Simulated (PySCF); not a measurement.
TeOCl2: computed shieldings and shifts

TeOCl2, Cl2OTe, point group Cs.

Bonds: Te1-O2 1.797 Å, Te1-Cl3 2.379 Å, Te1-Cl4 2.379 Å.

GIAO calculations in PySCF 2.14 on the PBE0-D3(BJ)/def2-SVP structure: isolated species, scalar relativity only through the core potential, equivalent atoms averaged; basis pcSseg-1 (def2-TZVP on Te).

(1) Give the isotropic shieldings (ppm) with B3LYP, PBE0.

(2) And the chemical shifts, against references computed in the same way?

(3) Which part of the shielding of Cl3/Cl4 depends on the functional?

Answers

(1) 
| atoms | environment | B3LYP | PBE0 |
| --- | --- | --- | --- |
| Cl3/Cl4 | chlorine bonded to Te | 440 | 481 |
| O2 | oxygen bonded to Te | -256.7 | -227.8 |
| HOMO–LUMO gap (eV) | – | 5.37 | 5.80 |

(2) 
| atoms | nucleus, reference | B3LYP | PBE0 |
| --- | --- | --- | --- |
| Cl3/Cl4 | ³⁵Cl, HCl | 491 | 462 |
| O2 | ¹⁷O, H2O | 590.7 | 562.4 |

(3) Diamagnetic: B3LYP 1147, PBE0 1147 ppm; paramagnetic: B3LYP -708, PBE0 -666 ppm. The diamagnetic part, set mainly by inner electrons, hardly moves; the paramagnetic part goes with low-lying magnetically allowed excitations and carries the spread.

Te is described by an effective core potential, so it has no shielding of its own here; spin–orbit effects on the atoms bonded to it, which can be large, are absent, and the values of these neighbours are rough. Unscaled 17O shifts of doubly bonded oxygen tend to come out too high, by tens of ppm or more. Experimental scales use liquid or dissolved standards, which lie at an offset from isolated H2O (liquid H2O: subtract about 36 ppm).

Wall-clock times with 4 atoms in the input: B3LYP/pcSseg-1 Te:def2-TZVP NMR shielding, 6 s; PBE0/pcSseg-1 Te:def2-TZVP NMR shielding, 6.2 s. They ran on one thread (processor not recorded). This isn't a like-for-like benchmark.
